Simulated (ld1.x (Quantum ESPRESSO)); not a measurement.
Es (Z = 99): ultrasoft pseudisation with PW91, scalar-relativistic reference atom.

Es, ultrasoft, made with ld1.x (Quantum ESPRESSO) 7.5 (PW91, scalar-relativistic). Core [Xe] 4f14 5d10, reference 5f11 6s2 6p6 6d0 7s1.5 7p0 (charge +0.5). Waves: 6s (bound): rcut 1.80, rcutus 2.25 bohr; 7s (bound): rcut 1.80, rcutus 2.25 bohr; 6p (bound): rcut 2.15, rcutus 3.26 bohr; 7p (bound, empty): rcut 2.15, rcutus 3.26 bohr; 6d (bound, empty): rcut 3.10, rcutus 4.10 bohr; 6d channel at 4.95 Ry: rcut 3.10, rcutus 4.10 bohr; 5f (bound): rcut 1.20, rcutus 1.65 bohr; 5f channel at 1.5 Ry: rcut 1.20, rcutus 1.65 bohr. Local part: all-electron potential smoothed inside 1.60 bohr (lloc = -1). Core correction: none. Augmentation charge: PSQ, radius 0.95 bohr.

All-electron outer shells of the reference configuration (PW91, scalar-relativistic, ld1.x):

| shell | level (eV) | outermost node (bohr) | outermost maximum (bohr) |
| --- | --- | --- | --- |
| 5p | -275.40 | 0.36 | 0.62 |
| 5d | -134.74 | 0.38 | 0.69 |
| 6s | -61.47 | 0.67 | 1.17 |
| 6p | -27.82 | 0.77 | 1.43 |
| 5f | -7.80 | 0.38 | 0.84 |
| 7s | -6.68 | 1.53 | 3.13 |
| 6d | -3.37 | 0.93 | 2.32 |
| 7p | -2.91 | 2.01 | 4.62 |

(1) Does the potential have ghost states?

(2) Is the overlap operator S = 1 + Σ q|β⟩⟨β| positive definite (Bessel basis up to 400 Ry)?

Results:

(1) Ghost state, extra bound levels that the all-electron valence spectrum of the same l lacks: d at -23.5 eV (p not tested). A true bound ghost makes a file unfit for plane-wave use. The logarithmic derivative shows an extra or strongly shifted pseudo pole above the reference energy (s near 0.14 Ry).

(2) No: its lowest eigenvalue is -0.700, in the p channel, so the generalised eigenproblem breaks down once the basis is large enough.

Its largest configuration-test error is -480 meV (5f12 6s2 6p6 6d0 7s0 7p0). Test run stopped at test 7 of 7 (negative rho), 1 before it not solved. Not counted: 5f11 6s2 6p6 6d0.5 7s1.5 7p0 (pseudo-atom not self-consistent, printed error -17.0 eV).

Its overlap operator is not positive definite in a basis up to 400 Ry (lowest eigenvalue p -0.70), so the file is unfit for use: the generalised eigenproblem breaks down once the basis is large enough, and its test numbers describe a broken file.

Time and hardware: the calculation behind this took 5.8 s of wall time on one thread (processor not recorded).
